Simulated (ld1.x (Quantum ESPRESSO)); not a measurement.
# uranium, PAW: configuration errors across variants

- Element: uranium
- Generator: ld1.x (Quantum ESPRESSO) 7.5
- Type: PAW
- Functional: PW91
- Relativity: non-relativistic
- Frozen core: [Xe] 4f14 5d10
- Valence charge: 14
- Reference configuration: 5f3 6s2 6p6 6d1 7s0 7p0 (charge +2)
- Partial waves: 6s (bound): rcut 2.25, rcutus 2.95 bohr; 7s (bound, empty): rcut 2.25, rcutus 2.95 bohr; 6p (bound): rcut 2.40, rcutus 2.90 bohr; 7p (bound, empty): rcut 2.40, rcutus 2.90 bohr; 6d (bound): rcut 2.70, rcutus 3.55 bohr; 6d channel at -0.3 Ry: rcut 2.70, rcutus 3.55 bohr; 5f (bound): rcut 0.75, rcutus 1.00 bohr; 5f channel at 1.6 Ry: rcut 0.75, rcutus 1.00 bohr
- Local potential: all-electron potential smoothed inside 2.05 bohr (lloc = -1)
- Core correction: a·sin(br)/r model core, default radius (ld1.x builds one for every PAW set, though the input has nlcc=.false.)
- Augmentation charge: PSQ, inside the norm-conserving radii

All-electron excitation energies from the reference (eV): (1) 5f3 6s2 6p6 6d1 7s2 7p0 -15.930; (2) 5f3 6s2 6p6 6d1 7s1 7p0 -10.291; (3) 5f3 6s2 6p6 6d0 7s0 7p0 19.180; (4) 5f3 6s2 6p6 6d0 7s2 7p1 -12.974; (5) 5f3 6s2 6p6 6d2 7s1 7p0 -15.985; (6) 5f3 6s2 6p6 6d2 7s0 7p0 -11.177.

The overlap operator is not positive definite (basis up to 400 Ry) in “base”, “waves 6p (bound): rcut 2.40, rcutus 2.68 bohr; 7p (bound): rcut 2.40, rcutus 2.68 bohr”, “waves 5f (bound): rcut 0.75, rcutus 0.92 bohr; 5f channel at 1.6 Ry: rcut 0.75, rcutus 0.92 bohr”. Such files are unfit for use, however small their errors in these radial tests.

Tests that are not counted but printed errors over 1 eV. “base”: 5f4 6s2 6p6 6d1 7s0 7p0 (solver errors, printed error -3.5 eV). “waves 6p (bound): rcut 2.40, rcutus 2.68 bohr; 7p (bound): rcut 2.40, rcutus 2.68 bohr”: 5f4 6s2 6p6 6d1 7s0 7p0 (solver errors, printed error -3.5 eV). “waves 5f (bound): rcut 0.75, rcutus 0.92 bohr; 5f channel at 1.6 Ry: rcut 0.75, rcutus 0.92 bohr”: 5f4 6s2 6p6 6d1 7s0 7p0 (solver errors, printed error -3.4 eV).

3 further variants failed, have other tests or too few solved ones, and are left out.

A true bound ghost makes a file unfit for plane-wave use even where its test errors are small: the radial tests pick states by their node count and pass the ghost by. Where a test does run into it, the solver fails or the error is huge.

Errors AE − PS in meV (a dash: test not solved or not reliable):

```csv
change,(1),(2),(3),(4),(5),(6),bound ghosts
base,+4.1,+1.7,+2.9,+2.8,+18,+14,"s (p, d not tested, overlap not positive)"
"waves 6p (bound): rcut 2.40, rcutus 2.68 bohr; 7p (bound): rcut 2.40, rcutus 2.68 bohr",+0.3,+0.1,-2.5,-4.5,+16,+13,"s (d not tested, overlap not positive)"
"waves 5f (bound): rcut 0.75, rcutus 0.92 bohr; 5f channel at 1.6 Ry: rcut 0.75, rcutus 0.92 bohr",+3.2,+1.6,+2.6,+1.2,+18,+14,"s (p, d not tested, overlap not positive)"
```

**Question.** Give the same row for: local potential all-electron potential smoothed inside 1.00 bohr (lloc = -1).

**Answer.** -10, -2.7, -2.4, +1.6, -18, -2.7; bound ghosts: not determined (overlap not positive). Its overlap operator is not positive definite in a basis up to 400 Ry (lowest eigenvalue s -0.05, p -0.35, d -0.92), so the file is unfit for use: the generalised eigenproblem breaks down once the basis is large enough, and its test numbers describe a broken file.

Time and hardware: 4 timed runs behind this took 6.1 to 8.2 s of wall time each, on one thread (processor not recorded).
